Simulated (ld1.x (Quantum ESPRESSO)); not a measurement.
**fermium (Fm) TM: all-electron and pseudo phase curves**

| Property | Result |
| --- | --- |
| Element | Fm (Z = 100) |
| Generator | ld1.x (Quantum ESPRESSO) 7.5 |
| Type | norm-conserving Troullier–Martins (Kleinman–Bylander form) |
| Functional | PBE |
| Relativity | scalar-relativistic |
| Frozen core | [Xe] 4f14 5d10 |
| Valence charge | 22 |
| Reference configuration | 5f12 6s2 6p6 6d0.5 7s1.5 7p0 |
| Partial waves | 6p (bound): rc 1.70 bohr; 6d (bound): rc 3.35 bohr; 5f (bound): rc 1.15 bohr; 6s (bound): rc 1.85 bohr |
| Local potential | the s channel |
| Core correction | Bessel-smoothed model core inside 0.55 bohr |

Occupied shells without a wave of their own: 7s. They enter only through the test configuration that unscreens the potential, and ld1.x also counts them in the model core charge.

The phase is arctan(r·u′/u) with u = r·R(r), unwrapped; energies in Ry, scanned from -6 to 5 Ry. A pole is an energy at which the radial function vanishes at the test radius. The pseudo phase is shifted by a multiple of π to meet the all-electron one at the reference energy, and phase errors are pseudo minus all-electron; the curves can meet again beyond the range given. Levels narrower than the energy grid can be missing from the lists of poles.

Q: For each channel, where are the poles, and over which energies does the pseudopotential scatter like the atom?

A:

| channel | radius (bohr) | reference energy (Ry) | poles, all-electron | poles, pseudo | unbroken range about the reference energy with phases within 0.05 rad | phase error 1 Ry above the reference energy (rad) |
| --- | --- | --- | --- | --- | --- | --- |
| s | 3.63 | -4.42 | -4.40, 0.69 | -4.40, 0.36, 3.92 | below -0.8 | -0.000 |
| p | 3.63 | -1.84 | -1.80, 1.94 | -1.80, 1.83 | below 0.2 | -0.001 |
| d | 3.63 | -0.05 | 0.44, 3.91 | 0.44, 3.82 | below 1.9 | -0.001 |
| f | 3.63 | -0.37 | -0.35, 2.56 | -0.35, 2.50 | below 1.1 | -0.005 |

The potential misses its own reference levels by up to 0.8 eV. ld1.x takes every shell without a wave as core, so the model core holds the 7s electrons as well and exchange and correlation see them twice. This cancels in the reference configuration, but the file is broken for other ones, and its errors say nothing about a proper core correction.

Phases in the p channel:

```
E (Ry)  all-electron  pseudo
 -6.00         1.454   1.454
 -5.48         1.448   1.448
 -4.96         1.442   1.442
 -4.44         1.433   1.433
 -3.92         1.423   1.423
 -3.40         1.410   1.410
 -2.88         1.392   1.392
 -2.36         1.361   1.361
 -1.84        -1.278  -1.278
 -1.32        -1.800  -1.800
 -0.80        -1.884  -1.885
 -0.28        -2.067  -2.073
  0.24        -2.898  -2.964
  0.76        -4.293  -4.328
  1.28        -4.583  -4.601
  1.80        -4.691  -4.707
  2.32        -4.761  -4.782
  2.84        -4.827  -4.865
  3.36        -4.924  -5.033
  3.88        -5.180  -6.002
  4.40        -6.688  -7.488
  4.92        -7.542  -7.703
```

Timing: the run behind this took 2.2 s on one thread (processor not recorded).
